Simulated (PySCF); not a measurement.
An unknown gives this computed stick spectrum. Theory: TDDFT CAM-B3LYP/def2-SVPD, vertical, gas phase, core orbitals frozen in the response (PySCF 2.14.0, density-fitted response routines). Geometries: GFN2-xTB, one conformer each.

```
state  E (eV)  λ (nm)       f
   S1    4.33   286.6  0.0006
   S2    6.67   185.8   0.020
   S3    6.89   180.0   0.053
   S4    7.33   169.2   0.066
   S5    7.64   162.3   0.012
   S6    7.78   159.3   0.052
   S7    7.93   156.4   0.221
   S8    8.02   154.6   0.279
```

Orbital energies (eV): HOMO-3 -11.63, HOMO-2 -10.60, HOMO-1 -9.94, HOMO -8.39, LUMO 0.51, LUMO+1 1.27, LUMO+2 1.48.

Question: Which candidate is it? All have the formula C2H7NOSi.
A. `CO/C=N/[SiH3]`
B. `C/C=N\[SiH2]O`
C. `O([SiH3])C/C=N/[H]`
D. `C=N[SiH2]OC`

Answer: B. Its S1 lies at 4.33 eV; the nearest of the others has S1 at 3.99 eV. S1 is HOMO→LUMO (93%). Löwdin shares by element: HOMO nitrogen 56%, carbon 22%, silicon 10%; LUMO carbon 41%, nitrogen 27%, silicon 11% (atoms not listed hold the other 21%). At the same level the other candidates give, for their lowest levels:
- `CO/C=N/[SiH3]`: 5.50 eV (f 0.000); 6.80 eV (f 0.012); 7.37 eV (f 0.337); 7.37 eV (f 0.038); 7.83 eV (f 0.066); T1 5.00 eV; HOMO -8.86, LUMO 1.17 eV
- `C=N[SiH2]OC`: 3.99 eV (f 0.000); 6.56 eV (f 0.014); 6.90 eV (f 0.011); 7.13 eV (f 0.020); 7.49 eV (f 0.111); T1 3.39 eV; HOMO -8.45, LUMO 0.21 eV
- `[H]/N=C/CO[SiH3]`: 5.22 eV (f 0.002); 7.08 eV (f 0.008); 7.31 eV (f 0.003); 7.40 eV (f 0.043); 7.74 eV (f 0.007); T1 4.42 eV; HOMO -9.09, LUMO 0.75 eV

Conformer computed: `[CH3:1]/[CH:2]=[N:3]\[SiH2:4][OH:5]`: C2–N3–Si4–O5 -137°, H–O5–Si4–N3 -37°.
Triplets come from the Tamm–Dancoff approximation.

Run times: 4 timed runs behind this (TDDFT CAM-B3LYP/def2-SVPD; inputs of 12 atoms) took 15 to 34 s of wall time each, on one thread of Arm Neoverse N1 (where recorded). Some hosts were shared with other jobs, which can slow a run.
